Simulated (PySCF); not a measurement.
Members of one series of related molecules.

All values: PBE0/pcSseg-1 (PySCF) at GFN2-xTB geometries, gas phase, one conformer each.

Problem. Rank by LUMO energy, lowest first.
A. `C[C@H](OCC)C[SiH](F)F`
B. `C=C(C)[C@@H](C)C[SiH](F)F`
C. `C[C@@H](CN)C[SiH](F)F`
D. `CC[C@@H](C)C[SiH](F)F`
E. `C#C[C@@H](C)C[SiH](F)F`
F. `F[SiH](F)C[C@H](C)C(=S)C`

Solution. F (-2.16 eV), B (0.17 eV), E (0.35 eV), D (0.61 eV), C (0.86 eV), A (1.17 eV).

Problem. Rank by the highest Hirshfeld charge on any atom, highest value first.
A. `C[C@@H](CN)C[SiH](F)F`
B. `C[C@H](CF)C[SiH](F)F`
C. `CCO[C@@H](C)C[SiH](F)F`
D. `CC(C)[C@H](C)C[SiH](F)F`

Solution. D (+0.513 e), B (+0.498 e), C (+0.481 e), A (+0.432 e).

All values together:

```
                           SMILES                          change      formula  μ (D)  HOMO (eV)  LUMO (eV)  lowest IAO charge (e)  highest IAO charge (e)  lowest Hirshfeld charge (e)  highest Hirshfeld charge (e)
                     CCC[SiH](F)F                          parent     C3H8F2Si   2.72      -8.94       0.87             -0.586 (C)             +1.475 (Si)                   -0.207 (F)                   +0.519 (Si)
         C[C@@H](C[SiH](F)F)C(F)F         H on C replaced by CHF2     C4H8F4Si   3.32      -9.09       0.98             -0.590 (C)             +1.464 (Si)                   -0.209 (F)                   +0.497 (Si)
           C#C[C@@H](C)C[SiH](F)F      H on C replaced by ethynyl     C5H8F2Si   2.31      -7.98       0.35             -0.579 (C)             +1.467 (Si)                   -0.203 (F)                   +0.518 (Si)
            C[C@@H](CN)C[SiH](F)F       H on C replaced by CH2NH2   C4H11F2NSi   5.62      -8.19       0.86             -0.584 (C)             +1.400 (Si)                   -0.247 (F)                   +0.432 (Si)
             C[C@H](CF)C[SiH](F)F         H on C replaced by CH2F     C4H9F3Si   3.94      -8.95       1.02             -0.585 (C)             +1.464 (Si)                   -0.213 (F)                   +0.498 (Si)
          CC(C)[C@H](C)C[SiH](F)F          H on C replaced by iPr    C6H14F2Si   2.81      -8.58       0.64             -0.583 (C)             +1.464 (Si)                   -0.208 (F)                   +0.513 (Si)
        CC(=S)[C@@H](C)C[SiH](F)F      H on C replaced by C(S)CH3   C5H10F2SSi   3.16      -6.46      -2.16             -0.585 (C)             +1.466 (Si)                   -0.205 (F)                   +0.512 (Si)
C[C@H](C[SiH](F)F)N([SiH3])[SiH3]     H on C replaced by N(SiH3)2  C3H13F2NSi3   2.60      -7.16       0.01             -0.792 (N)             +1.466 (Si)                   -0.259 (N)                   +0.508 (Si)
           CCO[C@@H](C)C[SiH](F)F        H on C replaced by OC2H5   C5H12F2OSi   3.73      -7.97       1.17             -0.593 (C)             +1.458 (Si)                   -0.223 (F)                   +0.481 (Si)
            CC[C@@H](C)C[SiH](F)F         H on C replaced by C2H5    C5H12F2Si   2.79      -8.78       0.61             -0.584 (C)             +1.462 (Si)                   -0.208 (F)                   +0.512 (Si)
       C[C@@H](C[SiH](F)F)C(Cl)Cl        H on C replaced by CHCl2  C4H8Cl2F2Si   3.24      -8.72       0.09             -0.592 (C)             +1.460 (Si)                   -0.199 (F)                   +0.522 (Si)
        C=C(C)[C@@H](C)C[SiH](F)F  H on C replaced by isopropenyl    C6H12F2Si   3.02      -7.49       0.17             -0.584 (C)             +1.466 (Si)                   -0.210 (F)                   +0.503 (Si)
```

Conformers: `[CH3:1][CH2:2][CH2:3][SiH:4]([F:5])[F:6]` with C1–C2–C3–Si4 -178°, C2–C3–Si4–F5 62°; `[CH3:1][C@@H:2]([CH2:3][SiH:4]([F:5])[F:6])[CH:7]([F:8])[F:9]` with C1–C2–C3–Si4 -173°, C2–C3–Si4–F5 157°, C1–C2–C7–F8 169°; `[CH:1]#[C:2][C@@H:3]([CH3:4])[CH2:5][SiH:6]([F:7])[F:8]` with C2–C3–C5–Si6 174°, C3–C5–Si6–F7 -44°; `[CH3:1][C@@H:2]([CH2:3][NH2:4])[CH2:5][SiH:6]([F:7])[F:8]` with C1–C2–C3–N4 179°, C2–C3–N4–H 73° and -166°, C1–C2–C5–Si6 -170°, C2–C5–Si6–F7 -56°; `[CH3:1][C@H:2]([CH2:3][F:4])[CH2:5][SiH:6]([F:7])[F:8]` with C1–C2–C3–F4 173°, C1–C2–C5–Si6 -172°, C2–C5–Si6–F7 51°; `[CH3:1][CH:2]([CH3:3])[C@H:4]([CH3:5])[CH2:6][SiH:7]([F:8])[F:9]` with C1–C2–C4–C5 -73°, C2–C4–C6–Si7 -170°, C4–C6–Si7–F8 45°; `[CH3:1][C:2](=[S:3])[C@@H:4]([CH3:5])[CH2:6][SiH:7]([F:8])[F:9]` with C1–C2–C4–C5 -69°, C2–C4–C6–Si7 58°, C4–C6–Si7–F8 -85°; `[CH3:1][C@H:2]([CH2:3][SiH:4]([F:5])[F:6])[N:7]([SiH3:8])[SiH3:9]` with C1–C2–C3–Si4 175°, C2–C3–Si4–F5 -168°, C1–C2–N7–Si8 68°; `[CH3:1][CH2:2][O:3][C@@H:4]([CH3:5])[CH2:6][SiH:7]([F:8])[F:9]` with C1–C2–O3–C4 172°, C2–O3–C4–C5 85°, O3–C4–C6–Si7 29°, C4–C6–Si7–F8 161°; `[CH3:1][CH2:2][C@@H:3]([CH3:4])[CH2:5][SiH:6]([F:7])[F:8]` with C1–C2–C3–C4 68°, C2–C3–C5–Si6 66°, C3–C5–Si6–F7 154°; `[CH3:1][C@@H:2]([CH2:3][SiH:4]([F:5])[F:6])[CH:7]([Cl:8])[Cl:9]` with C1–C2–C3–Si4 -166°, C2–C3–Si4–F5 43°, C1–C2–C7–Cl8 63°; `[CH2:1]=[C:2]([CH3:3])[C@@H:4]([CH3:5])[CH2:6][SiH:7]([F:8])[F:9]` with C1–C2–C4–C5 126°, C2–C4–C6–Si7 54°, C4–C6–Si7–F8 58°.

Problem. Give the shifts from the parent, `CCC[SiH](F)F`.

Solution. 
```json
{"SMILES": "C[C@@H](C[SiH](F)F)C(F)F", "change in μ (D)": "+0.60", "change in HOMO (eV)": "-0.15", "change in LUMO (eV)": "+0.11"}
{"SMILES": "C#C[C@@H](C)C[SiH](F)F", "change in μ (D)": "-0.41", "change in HOMO (eV)": "+0.96", "change in LUMO (eV)": "-0.52"}
{"SMILES": "C[C@@H](CN)C[SiH](F)F", "change in μ (D)": "+2.90", "change in HOMO (eV)": "+0.75", "change in LUMO (eV)": "-0.01"}
{"SMILES": "C[C@H](CF)C[SiH](F)F", "change in μ (D)": "+1.22", "change in HOMO (eV)": "-0.01", "change in LUMO (eV)": "+0.15"}
{"SMILES": "CC(C)[C@H](C)C[SiH](F)F", "change in μ (D)": "+0.09", "change in HOMO (eV)": "+0.36", "change in LUMO (eV)": "-0.23"}
{"SMILES": "CC(=S)[C@@H](C)C[SiH](F)F", "change in μ (D)": "+0.44", "change in HOMO (eV)": "+2.48", "change in LUMO (eV)": "-3.03"}
{"SMILES": "C[C@H](C[SiH](F)F)N([SiH3])[SiH3]", "change in μ (D)": "-0.12", "change in HOMO (eV)": "+1.78", "change in LUMO (eV)": "-0.86"}
{"SMILES": "CCO[C@@H](C)C[SiH](F)F", "change in μ (D)": "+1.01", "change in HOMO (eV)": "+0.97", "change in LUMO (eV)": "+0.30"}
{"SMILES": "CC[C@@H](C)C[SiH](F)F", "change in μ (D)": "+0.07", "change in HOMO (eV)": "+0.16", "change in LUMO (eV)": "-0.26"}
{"SMILES": "C[C@@H](C[SiH](F)F)C(Cl)Cl", "change in μ (D)": "+0.52", "change in HOMO (eV)": "+0.22", "change in LUMO (eV)": "-0.78"}
{"SMILES": "C=C(C)[C@@H](C)C[SiH](F)F", "change in μ (D)": "+0.30", "change in HOMO (eV)": "+1.45", "change in LUMO (eV)": "-0.70"}
```

Run times: 12 timed runs behind this (PBE0/pcSseg-1 NMR shielding; inputs of 14 to 23 atoms) took 27 to 97 s of wall time each (median 63 s), on one thread of various Arm Neoverse and Intel Xeon processors. The hosts were shared with other jobs.
